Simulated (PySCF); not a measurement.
Members of one series of related molecules.

All values: PBE0/pcSseg-1 (PySCF) at GFN2-xTB geometries, gas phase, one conformer each.

Problem. Rank by HOMO–LUMO gap, highest first.
A. `CC(C)=C[SiH2][C@@H](Cl)CCl`
B. `CC(C)=CC[C@@H](F)CCl`
C. `[Si@H]([SiH2]C=C(C)C)(F)CCl`

Solution. B (7.37 eV), A (6.99 eV), C (6.53 eV).

Problem. Rank by the highest Hirshfeld charge on any atom, highest value first.
A. `C(Cl)[Si@H](F)[SiH2]C=C(C)C`
B. `CC(C)=C[SiH2]/C(F)=C/Cl`
C. `CC1=C[SiH2][C@@H](F)[C@H](Cl)C1`
D. `CC(C)=CC[C@@H](F)CCl`

Solution. A (+0.344 e), B (+0.332 e), C (+0.309 e), D (+0.061 e).

Problem. Rank by the lowest IAO charge on any atom, lowest value first.
A. `CC(C)=CC[C@@H](F)CCl`
B. `CC(C)=C[SiH2][Si@@H](F)CCl`
C. `CC(C)=C[SiH2][C@@H](C)F`

Solution. B (-0.546 e), C (-0.480 e), A (-0.429 e).

All values together:

```csv
SMILES,change,formula,μ (D),HOMO (eV),LUMO (eV),lowest IAO charge (e),highest IAO charge (e),lowest Hirshfeld charge (e),highest Hirshfeld charge (e)
CC(C)=C[SiH2][C@@H](F)CCl,parent,C6H12ClFSi,1.73,-7.36,-0.42,-0.478 (C),+0.724 (Si),-0.164 (C),+0.314 (Si)
CC(C)=CC[C@@H](F)CCl,Si replaced by C,C7H12ClF,0.73,-6.93,0.44,-0.429 (C),+0.188 (C),-0.118 (C),+0.061 (C)
CC(C)=C[SiH2]/C(F)=C/Cl,C-C bond made double,C6H10ClFSi,3.79,-7.28,-0.66,-0.487 (C),+0.740 (Si),-0.163 (C),+0.332 (Si)
CC1=C[SiH2][C@](F)(CCl)C1,ring closed by a new C-C bond,C6H10ClFSi,3.42,-7.50,-0.20,-0.470 (C),+0.732 (Si),-0.166 (C),+0.304 (Si)
CC(C)=C[SiH2][C@@H](F)[SiH2]Cl,C replaced by Si,C5H12ClFSi2,2.93,-7.34,-0.25,-0.470 (C),+0.799 (Si),-0.166 (C),+0.337 (Si)
CC(C)=C[SiH2][C@@H](C)F,terminal Cl group replaced by H,C6H13FSi,3.17,-7.35,-0.27,-0.480 (C),+0.729 (Si),-0.169 (C),+0.316 (Si)
CC1=C[SiH2][C@@H](F)[C@H](Cl)C1,ring closed by a new C-C bond,C6H10ClFSi,1.37,-7.37,-0.27,-0.470 (C),+0.739 (Si),-0.168 (C),+0.309 (Si)
CC(C)=C[SiH2][Si@@H](F)CCl,C replaced by Si,C5H12ClFSi2,1.90,-7.32,-0.79,-0.546 (F),+0.942 (Si),-0.216 (F),+0.344 (Si)
CC(C)=C[SiH2][C@@H](Cl)CCl,F replaced by Cl,C6H12Cl2Si,1.76,-7.43,-0.44,-0.478 (C),+0.738 (Si),-0.166 (C),+0.309 (Si)
```

Conformers: `[CH3:1][C:2]([CH3:3])=[CH:4][SiH2:5][C@@H:6]([F:7])[CH2:8][Cl:9]` with C2–C4–Si5–C6 -93°, C4–Si5–C6–F7 -64°, Si5–C6–C8–Cl9 66°; `[CH3:1][C:2]([CH3:3])=[CH:4][CH2:5][C@@H:6]([F:7])[CH2:8][Cl:9]` with C2–C4–C5–C6 101°, C4–C5–C6–F7 71°, C5–C6–C8–Cl9 71°; `[CH3:1][C:2]([CH3:3])=[CH:4][SiH2:5]/[C:6]([F:7])=[CH:8]/[Cl:9]` with C2–C4–Si5–C6 68°, C4–Si5–C6–F7 -174°; `[CH3:1][C:2]1=[CH:3][SiH2:4][C@:5]([F:6])([CH2:7][Cl:8])[CH2:9]1` with Si4–C5–C7–Cl8 45°, C2–C3–Si4–C5 -8°, C3–Si4–C5–F6 -100°, Si4–C5–C9–C2 -17°, C1–C2–C9–C5 -169°; `[CH3:1][C:2]([CH3:3])=[CH:4][SiH2:5][C@@H:6]([F:7])[SiH2:8][Cl:9]` with C2–C4–Si5–C6 170°, C4–Si5–C6–F7 48°, Si5–C6–Si8–Cl9 -51°; `[CH3:1][C:2]([CH3:3])=[CH:4][SiH2:5][C@@H:6]([CH3:7])[F:8]` with C2–C4–Si5–C6 176°, C4–Si5–C6–C7 68°; `[CH3:1][C:2]1=[CH:3][SiH2:4][C@@H:5]([F:6])[C@H:7]([Cl:8])[CH2:9]1` with C2–C3–Si4–C5 0°, C3–Si4–C5–F6 -91°, Si4–C5–C7–Cl8 62°, C5–C7–C9–C2 64°; `[CH3:1][C:2]([CH3:3])=[CH:4][SiH2:5][Si@@H:6]([F:7])[CH2:8][Cl:9]` with C2–C4–Si5–Si6 -84°, C4–Si5–Si6–F7 -62°, Si5–Si6–C8–Cl9 65°; `[CH3:1][C:2]([CH3:3])=[CH:4][SiH2:5][C@@H:6]([Cl:7])[CH2:8][Cl:9]` with C2–C4–Si5–C6 -93°, C4–Si5–C6–Cl7 -61°, Si5–C6–C8–Cl9 65°.

Problem. Give the shifts from the parent, `CC(C)=C[SiH2][C@@H](F)CCl`.

Solution. 
```tsv
SMILES	change in μ (D)	change in HOMO (eV)	change in LUMO (eV)
CC(C)=CC[C@@H](F)CCl	-1.00	+0.43	+0.86
CC(C)=C[SiH2]/C(F)=C/Cl	+2.06	+0.08	-0.24
CC1=C[SiH2][C@](F)(CCl)C1	+1.69	-0.14	+0.22
CC(C)=C[SiH2][C@@H](F)[SiH2]Cl	+1.20	+0.02	+0.17
CC(C)=C[SiH2][C@@H](C)F	+1.44	+0.01	+0.15
CC1=C[SiH2][C@@H](F)[C@H](Cl)C1	-0.36	-0.01	+0.15
CC(C)=C[SiH2][Si@@H](F)CCl	+0.17	+0.04	-0.37
CC(C)=C[SiH2][C@@H](Cl)CCl	+0.03	-0.07	-0.02
```

Timing: 9 timed runs behind this (PBE0/pcSseg-1 NMR shielding; inputs of 19 to 21 atoms) needed 37 to 78 s of wall time each (median 57 s), on one thread of Arm Neoverse V1 or Arm Neoverse V2. The hosts were shared with other jobs.
